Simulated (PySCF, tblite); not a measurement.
Compound: C₈H₁₁PS.
Structure used (GFN2-xTB), in Å, numbered top down from 1:
```xyz
21
C8H11PS angstrom
C     -3.0117    1.0764    0.0222
C     -1.8169    0.1819   -0.0901
C     -1.9095   -1.0801   -0.6648
C     -0.8070   -1.9171   -0.7373
C      0.4144   -1.5032   -0.2421
C      0.5192   -0.2393    0.3257
P      2.1146    0.3712    0.9457
C      3.1598    0.5574   -0.5516
S      2.0629    1.9175    2.0989
C     -0.5857    0.5922    0.4055
H     -2.7255    2.1175   -0.1077
H     -3.7662    0.8182   -0.7167
H     -3.4555    0.9744    1.0129
H     -2.8583   -1.4165   -1.0576
H     -0.9034   -2.8959   -1.1840
H      1.2799   -2.1497   -0.2876
H      2.6589   -0.7942    1.5054
H      4.1679    0.8277   -0.2382
H      2.7465    1.3723   -1.1479
H      3.1804   -0.3578   -1.1391
H     -0.4737    1.5641    0.8690
```

Theory: PBE0/pcSseg-1 in PySCF (dipole) on a GFN2-xTB geometry, gas phase.

Masses are those of the commonest isotopes; rigid-rotor values at the optimised geometry. The values belong to one conformer with, in the numbering `[CH3:1][c:2]1[cH:3][cH:4][cH:5][c:6]([P@@H:7]([CH3:8])=[S:9])[cH:10]1`, C5–C6–P7–C8 67°.

Question: What are A, B and C (MHz)?

Answer: Ia = 301.10, Ib = 801.40, Ic = 1018.14 u·Å²; 505379 MHz·u·Å²/I gives A = 1678, B = 630.6, C = 496.4 MHz.

Question: What kind of rotor is it?

Answer: An asymmetric top: κ = (2 × 630.6 − 1678 − 496.4)/(1678 − 496.4) = -0.77.

Question: Is it planar, by Δ = Ic − Ia − Ib?

Answer: Not planar: Δ = Ic − Ia − Ib = -84.36 u·Å². For a rigid frame Δ = −2 Σ m c², so Σ m c² = 42.18 u·Å² lies off the ab plane: 12.45 from hydrogen and 29.72 from heavier atoms. The atom farthest from that plane is 2.16 Å away.

Question: Give the other two planar moments, Paa and Pbb, and the rms extents of the mass along the axes.

Answer: Paa = Σ m a² = (Ib + Ic − Ia)/2 = 759.22 and Pbb = Σ m b² = (Ia + Ic − Ib)/2 = 258.92 u·Å². With the mass M = 170.03 u, the rms extents √(P/M) along a, b and c are 2.11, 1.23, 0.50 Å.

Question: Where do the levels up to J = 4 lie, in MHz?

Answer: Above 0(0,0):
J = 1: 1(0,1) 1127, 1(1,1) 2175, 1(1,0) 2309
J = 2: 2(0,2) 3369, 2(1,2) 4295, 2(1,1) 4697, 2(2,1) 7841, 2(2,0) 7853
J = 3: 3(0,3) 6702, 3(1,3) 7467, 3(1,2) 8272, 3(2,2) 11222, 3(2,1) 11282, 3(3,1) 16804, 3(3,0) 16805
J = 4: 4(0,4) 11095, 4(1,4) 11684, 4(1,3) 13022, 4(2,3) 15720, 4(2,2) 15896, 4(3,2) 21334, 4(3,1) 21339, 4(4,1) 29119, 4(4,0) 29119
The levels of one J sum to (2J + 1)J(J + 1)(A + B + C)/3.

Question: Predict some low-J microwave lines.

Answer: The dipole components are |μa| = 3.12 D, |μb| = 3.25 D, |μc| = 0.93 D. Intensities carry the squares of the components, which stand as 0.92 : 1.00 : 0.08 (a : b : c). Some lines, for components of 0.1 D or more:

```
type  branch         J(Ka,Kc)   MHz  lower level (cm⁻¹)
   a       Q  2(1,1) ← 2(1,2)   403               0.143
   c       Q  3(1,3) ← 3(0,3)   765               0.224
   b       Q  1(1,0) ← 1(0,1)  1182               0.038
   c       R  1(1,0) ← 0(0,0)  2309               0.000
   b       Q  2(2,0) ← 2(1,1)  3156               0.157
   b       R  2(1,2) ← 1(0,1)  3168               0.038
   a       R  3(1,3) ← 2(1,2)  3172               0.143
   a       R  3(0,3) ← 2(0,2)  3333               0.112
   a       R  3(2,1) ← 2(2,0)  3429               0.262
   c       R  2(1,1) ← 1(0,1)  3570               0.038
   a       R  3(1,2) ← 2(1,1)  3574               0.157
   c       R  2(2,0) ← 1(1,0)  5544               0.077
   b       Q  3(3,1) ← 3(2,2)  5582               0.374
   b       R  2(2,0) ← 1(1,1)  5678               0.073
   b       R  3(2,2) ← 2(1,1)  6525               0.157
   b       R  3(3,1) ← 2(2,0)  8951               0.262
```

Its GFN2-xTB frequencies are all real (lowest 22 cm⁻¹). These are rigid-rotor constants of the computed structure; measured ground-state constants (B0) also hold zero-point vibration. A rigid rotor knows nothing of internal rotation, which can split or shift real lines.

Time: 88 s wall. Hardware: one thread of an x86-64 server, no GPU, shared host. This is the PBE0/pcSseg-1 job that gave the dipole, with the shieldings it also computed.
